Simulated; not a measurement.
Reactions of CH₉AlNPSi, SMILES `C[SiH2]N[PH][AlH2]`.

Gas-phase electronic energies from the program, PBE0-D4/def2-TZVP geometries. CCSD(T)/CBS adds triple-zeta CCSD(T) − MP2 to the extrapolated MP2 energy (def2 sets, frozen cores). DFT in def2-TZVPP. For Se outer-core shells are correlated without core-valence functions, which leaves a few kJ/mol of doubt a bond. Scalar relativity is left out up to krypton. One conformer a species, not always the lowest.

```tsv
reaction	CCSD(T)/CBS(def2) (kJ/mol)
`C[SiH2]N[PH][AlH2]` + `BNC` → `BN(C)[SiH2]C` + `N[PH][AlH2]`	?
`C[SiH2]N[PH][AlH2]` + `O=C[SeH]` → `C[SiH2][Se]C=O` + `N[PH][AlH2]`	-8
`C[SiH2]N[PH][AlH2]` + `[BH2][AlH][OH]` → `[BH2][AlH][O][SiH2]C` + `N[PH][AlH2]`	-55
`C[SiH2]N[PH][AlH2]` + `CN[SiH3]` → `C[SiH2]N(C)[SiH3]` + `N[PH][AlH2]`	-1
```

(1) Fill in the missing values. (Best estimate.)

Largest T1 diagnostic: 0.015, for `O=C[SeH]`.

Answers

(1) The program gave: `C[SiH2]N[PH][AlH2]` + `BNC` → `BN(C)[SiH2]C` + `N[PH][AlH2]`: +17.4 kJ/mol.

Wall-clock times of runs on species here: PBE0-D4/def2-TZVP vibrational analysis (8 runs), 28 s to 4.6 min each. They ran on 2 to 4 threads of various AMD EPYC and Arm Neoverse processors (where recorded), plus one NVIDIA H100 GPU for one of the runs. Some shared hosts and GPUs; development build.
